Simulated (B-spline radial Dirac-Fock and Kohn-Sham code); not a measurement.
**Dipole and non-dipole photoemission parameters of U⁺ 4f7/2**

System: U⁺, configuration [Rn] 5f3 7s2; threshold 398.1 eV (orbital energy of the model). The computed values come from a radial atomic solver: Dirac-Hartree-Slater photoionisation with a Latter tail; cross sections with all multipoles, angular parameters from the dipole term and its interference with E2.

For linearly polarised light dσ/dΩ = σ/(4π) [1 + β P₂(cos θ) + (δ + γ cos²θ) sin θ cos φ], with θ from the polarisation vector and φ the angle between the beam and the projection of the electron momentum on the plane normal to the polarisation.

```
hν (eV)  σ (kb)      β       γ      δ
    473    1340  0.979   0.014  0.001
    697    1970  0.413  -0.036  0.005
    800    1590  0.527  -0.044  0.012
    855    1400  0.584  -0.045  0.016
   1050     905  0.745  -0.035  0.029
   1180     684  0.821  -0.019  0.037
   1220     629  0.841  -0.013  0.040
 1253.6     587  0.856  -0.007  0.042
   1530     345  0.951   0.050  0.057
   2000     158  1.030   0.174  0.080
   2240       ?      ?       ?      ?
   3830    19.0  1.039   0.668  0.156
   3950    17.0  1.034   0.696  0.160
   4780    8.62  1.000   0.877  0.193
   4820    8.36  0.998   0.885  0.194
   6080    3.53  0.942   1.113  0.242
   7370    1.69  0.889   1.302  0.291
 8047.8    1.19  0.863   1.386  0.316
   8400    1.01  0.850   1.427  0.329
 9251.7   0.686  0.820   1.517  0.360
   9460   0.627  0.813   1.538  0.367
  15000  0.0929  0.668   1.930  0.555
```

Q: Give the values at 2240 eV.

A: σ = 112 kb, β = 1.048, γ = 0.242, δ = 0.091.
